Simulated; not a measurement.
Species: Fl. Configuration: [Rn] 5f14 6d10 7s2 7p2 (a chosen configuration; the ground configuration is not known).

Calculated with a radial shooting solver on a logarithmic mesh with Libxc functionals: scalar-relativistic Kohn-Sham, r2SCAN, spin-polarised, spherical densities, finite nucleus; open shells are filled with parallel spins first (spin-orbit coupling, left out, can overturn this in heavy ions); meta-GGA in the generalised Kohn-Sham scheme; Fermi nuclear charge, rms radius 6.1 fm (estimated from 0.836 A^(1/3) + 0.57 fm); hard spherical wall at 20 bohr.

Energy parts (eV):
total: -1339815.55
kinetic: 1802604.75
electron-nucleus: -3596857.30
Hartree: 473637.65
exchange-correlation: -19200.65

Orbitals (lengths in bohr, moments of r in powers of bohr; r(90%) holds 90 % of the orbital's charge):
1s up: occ. 1; eigenvalue (eV) -202026.6; <r^4> 5.537e-08; r(90%) 0.0181
1s down: occ. 1; eigenvalue (eV) -202026.6; <r^4> 5.537e-08; r(90%) 0.0181
2s up: occ. 1; eigenvalue (eV) -41550.81; <r^4> 6.644e-06; r(90%) 0.0631
2s down: occ. 1; eigenvalue (eV) -41550.81; <r^4> 6.644e-06; r(90%) 0.0631
2p up: occ. 3; eigenvalue (eV) -30792.38; <r^4> 8.425e-06; r(90%) 0.0669
2p down: occ. 3; eigenvalue (eV) -30792.38; <r^4> 8.425e-06; r(90%) 0.0669
3s up: occ. 1; eigenvalue (eV) -11208.34; <r^4> 0.0002377; r(90%) 0.154
3s down: occ. 1; eigenvalue (eV) -11208.33; <r^4> 0.0002377; r(90%) 0.154
3p up: occ. 3; eigenvalue (eV) -8340.554; <r^4> 0.0003653; r(90%) 0.172
3p down: occ. 3; eigenvalue (eV) -8340.549; <r^4> 0.0003653; r(90%) 0.172
3d up: occ. 5; eigenvalue (eV) -6661.229; <r^4> 0.0002979; r(90%) 0.164
3d down: occ. 5; eigenvalue (eV) -6661.225; <r^4> 0.0002979; r(90%) 0.164
4s up: occ. 1; eigenvalue (eV) -3242.274; <r^4> 0.004420; r(90%) 0.317
4s down: occ. 1; eigenvalue (eV) -3242.265; <r^4> 0.004419; r(90%) 0.317
4p up: occ. 3; eigenvalue (eV) -2313.885; <r^4> 0.007363; r(90%) 0.361
4p down: occ. 3; eigenvalue (eV) -2313.877; <r^4> 0.007363; r(90%) 0.361
4d up: occ. 5; eigenvalue (eV) -1672.911; <r^4> 0.009006; r(90%) 0.381
4d down: occ. 5; eigenvalue (eV) -1672.903; <r^4> 0.009005; r(90%) 0.381
4f up: occ. 7; eigenvalue (eV) -1087.786; <r^4> 0.008111; r(90%) 0.373
4f down: occ. 7; eigenvalue (eV) -1087.778; <r^4> 0.008111; r(90%) 0.373
5s up: occ. 1; eigenvalue (eV) -858.5605; <r^4> 0.06384; r(90%) 0.616
5s down: occ. 1; eigenvalue (eV) -858.5344; <r^4> 0.06384; r(90%) 0.616
5p up: occ. 3; eigenvalue (eV) -550.5574; <r^4> 0.1180; r(90%) 0.719
5p down: occ. 3; eigenvalue (eV) -550.5392; <r^4> 0.1180; r(90%) 0.719
5d up: occ. 5; eigenvalue (eV) -315.0131; <r^4> 0.1996; r(90%) 0.822
5d down: occ. 5; eigenvalue (eV) -314.9911; <r^4> 0.1996; r(90%) 0.822
5f up: occ. 7; eigenvalue (eV) -99.8115; <r^4> 0.4512; r(90%) 1.01
5f down: occ. 7; eigenvalue (eV) -99.7786; <r^4> 0.4512; r(90%) 1.01
6s up: occ. 1; eigenvalue (eV) -164.4352; <r^4> 1.069; r(90%) 1.24
6s down: occ. 1; eigenvalue (eV) -164.3665; <r^4> 1.071; r(90%) 1.25
6p up: occ. 3; eigenvalue (eV) -79.1584; <r^4> 2.735; r(90%) 1.58
6p down: occ. 3; eigenvalue (eV) -79.1575; <r^4> 2.730; r(90%) 1.58
6d up: occ. 5; eigenvalue (eV) -17.6606; <r^4> 13.27; r(90%) 2.33
6d down: occ. 5; eigenvalue (eV) -17.4800; <r^4> 11.93; r(90%) 2.28
7s up: occ. 1; eigenvalue (eV) -16.3184; <r^4> 47.00; r(90%) 3.22
7s down: occ. 1; eigenvalue (eV) -15.3332; <r^4> 39.39; r(90%) 3.08
7p up: occ. 2; eigenvalue (eV) -3.8591; <r^4> 336.0; r(90%) 5.28

The highest occupied level is 7p up at -3.859 eV. Spin moment in Bohr magnetons: 2. The spin density at the nucleus is -240.0 e/bohr^3 (1s -4.0, 2s 2.5, 3s 1.5, 4s 0.5, 5s 1.7, 6s 6.5, 7s -248.8). Summed over all electrons, <r^2> = 92.02 bohr^2, which gives a Langevin (diamagnetic) susceptibility term of -72.9 x 10^-6 cm^3/mol.

Timing: the calculation behind this took 0.28 s of wall time on one thread (processor not recorded).
